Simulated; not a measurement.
Four-centre ligand exchange

Start structure (SiH4OF2, singlet), relaxed at PBE0-D4/def2-TZVP:

```
atom    x (Å)    y (Å)    z (Å)
 Si1  -1.1335   0.0587  -0.1051
  H2  -0.9547  -1.2991   0.4266
  F3  -0.3903   0.2272  -1.5025
  F4  -0.5657   1.1480   0.9071
  H5  -2.5487   0.4122  -0.3431
  H6   1.9937  -0.2900  -0.5641
  O7   1.7130  -0.5199   0.3256
  H8   1.8861   0.2628   0.8553
```

The step: SiH₂F₂ ([F][SiH2][F]) + H₂O → SiH₂OF₂ ([OH][SiH]([F])[F]) + H₂; bonds formed: Si1–O7, H2–H6; bonds broken: Si1–H2, H6–O7. Program: an electronic-structure code. Basis: def2-TZVPP and def2-QZVPP. Cores are frozen in the correlated methods. Extrapolation: Hartree–Fock as exp(−7.88 √X), correlation as X^−2.97. Energies below are by CCSD(T) at an estimated basis limit (MP2 extrapolated from triple and quadruple zeta, plus CCSD(T) − MP2 in triple zeta).

Problem. What are the electronic barrier and the energy of the step, from the start structure to the end structure? (To be estimated.)

Solution. Computed: Barrier 1.571 eV; step energy -0.938 eV (downhill); reverse barrier, their difference, 2.509 eV. Barrier and step energy count from the start structure, the reverse barrier from the end structure.

The saddle point: One imaginary mode of 1232i cm⁻¹.
```
  pair  start (Å)  saddle (Å)  end (Å)
Si1–O7       2.94        1.82     1.62
 H2–H6       3.27        1.16     0.75
Si1–H2       1.47        1.70     4.47
 H6–O7       0.96        1.12     2.68
```

Zero-point energy (harmonic, PBE0-D4): ZPE is 1.269 eV at the start and 1.194 eV at the saddle, so the barrier goes from 1.571 to 1.496 eV.

No T1 diagnostic of these runs exceeds 0.012.

Labels in which every atom is bracketed show which atoms are joined, not bond orders.

For scale, one of the runs: CCSD(T)/def2-TZVPP, 191 basis functions, launched by `dft run in.yaml --threads 4 --pin off --events-out ev --progress --plain --max-ram 9574MiB`. Time: 49 s of wall clock on 4 CPU threads of an Arm Neoverse V2; the host was shared. Peak host memory: 2.2 GiB.
